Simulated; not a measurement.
Isolated molecules relaxed with PBE0-D4/def2-TZVP; ΔE leaves out vibrations. CCSD(T)/CBS is the MP2 limit (def2-TZVPP, def2-QZVPP) plus CCSD(T) − MP2 in def2-TZVPP, frozen cores. Functionals use def2-TZVPP. Elements past krypton have def2 core potentials. For Br, Sn outer-core shells are correlated without core-valence functions, which leaves a few kJ/mol of doubt a bond. Scalar relativity is left out up to krypton. Each species was taken in one conformer, which may not be the lowest.

`C[S][Zn][Br]` + `[F][Sn][O][SiH3]` → `[F][Zn][Br]` + `C[S][Sn][O][SiH3]`  (redistribution)

CCSD(T)/CBS gives +32.3 kJ/mol.

Q: Another level gave +32.6 kJ/mol. Which?
A. ωB97M-V/def2-TZVPP
B. RPA@PBE/def2-TZVPP
C. PBE/def2-TZVPP
D. SCS-MP2/def2-TZVPP

A: D. SCS-MP2/def2-TZVPP 32.6, PBE 37.3, ωB97M-V 41.4, RPA@PBE/def2-TZVPP 27.3 kJ/mol.

Largest T1 diagnostic among the species: 0.016.

At CCSD(T), def2-SVP lies −8.9 kJ/mol from the extrapolated value and def2-TZVPP −2.4 kJ/mol. In def2-TZVPP, CCSD(T) changes the Hartree–Fock value by −11.5 kJ/mol (the triples alone add −2.3 kJ/mol) and MP2 by −11.2 kJ/mol.

Wall times of runs on species here: PBE0-D4/def2-TZVP relaxation (4 runs), 8 s to 1.8 min each. They ran on 2 to 4 threads of various AMD EPYC, Arm Neoverse and Intel Xeon processors (where recorded), plus one NVIDIA H100 GPU for one of the runs. Some shared hosts and GPUs; development build.
